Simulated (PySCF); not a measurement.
Electric field gradients and quadrupole coupling constants

Species: W(SbH3)(CO)5, C5H3O5SbW (singlet state).
Structure used (PBE0-D3(BJ)/def2-SVP), in Å, numbered top down from 1:
```
atom  x, y, z in Å
W1     0.004   -0.001   -0.560
Sb2   -0.010   -0.012    2.219
H3     1.355   -0.534    3.088
H4    -1.148   -0.944    3.072
H5    -0.253    1.427    3.092
C6     0.017    0.003   -2.567
O7     0.023    0.006   -3.715
C8     2.067   -0.007   -0.552
O9     3.212   -0.011   -0.559
C10   -2.058    0.001   -0.579
O11   -3.203    0.002   -0.604
C12    0.000    2.061   -0.560
O13   -0.009    3.206   -0.570
C14   -0.009   -2.063   -0.570
O15   -0.021   -3.209   -0.590
```

Field gradients from the PBE0/pcSseg-1 (def2-TZVP on Sb, def2-TZVP on W) density (PySCF, non-relativistic but for the core potentials past Kr), principal values in atomic units, ordered |Vxx| ≤ |Vyy| ≤ |Vzz|:

```tsv
atom	Vxx	Vyy	Vzz
O7	0.0733	0.0738	-0.1471
O9	0.0861	0.1533	-0.2394
O11	0.0787	0.1590	-0.2377
O13	0.0879	0.1525	-0.2405
O15	0.0768	0.1593	-0.2361
```

Find the asymmetry η = (Vxx − Vyy)/Vzz and the couplings χ = eQV/h (234.96 MHz × Q in barn × V in au), with Q(17O) = −0.0256 b.

| atom | environment | nucleus | η | χzz (MHz) | χxx (MHz) | χyy (MHz) |
| --- | --- | --- | --- | --- | --- | --- |
| O7 | oxygen bonded to C | 17O | 0.00 | 0.885 | -0.441 | -0.444 |
| O9 | oxygen bonded to C | 17O | 0.28 | 1.440 | -0.518 | -0.922 |
| O11 | oxygen bonded to C | 17O | 0.34 | 1.430 | -0.474 | -0.956 |
| O13 | oxygen bonded to C | 17O | 0.27 | 1.446 | -0.529 | -0.918 |
| O15 | oxygen bonded to C | 17O | 0.35 | 1.420 | -0.462 | -0.958 |

The gradient is axial or nearly so (η below 0.05) at O7. The tensor is traceless: Vxx + Vyy + Vzz = 0.

What is Vzz at O9 in SI units (1 au = 9.71736 × 10²¹ V/m²)?

-0.2394 au = -2.327 × 10²¹ V/m².

What couplings would deuterons (Q(2H) = 0.00286 b) have in place of the hydrogens, at this geometry?

```json
{"atom": "H3", "bonded to": "Sb2", "bond length (Å)": "1.700", "Vzz (au)": "0.1161", "η": "0.03", "χzz (kHz)": "78"}
{"atom": "H4", "bonded to": "Sb2", "bond length (Å)": "1.700", "Vzz (au)": "0.1161", "η": "0.03", "χzz (kHz)": "78"}
{"atom": "H5", "bonded to": "Sb2", "bond length (Å)": "1.700", "Vzz (au)": "0.1162", "η": "0.03", "χzz (kHz)": "78"}
```

Isolated species at its PBE0-D3(BJ)/def2-SVP geometry, gas phase. Atoms past krypton carry effective core potentials; spin–orbit coupling is left out. With so small a basis the couplings can be 20 % off.

Run time: the PySCF run behind this (15 atoms in its input) needed 3.7 min of wall time on one thread of Arm Neoverse N1, with a peak memory of 1.5 GiB. The host was shared, so the time is rough.
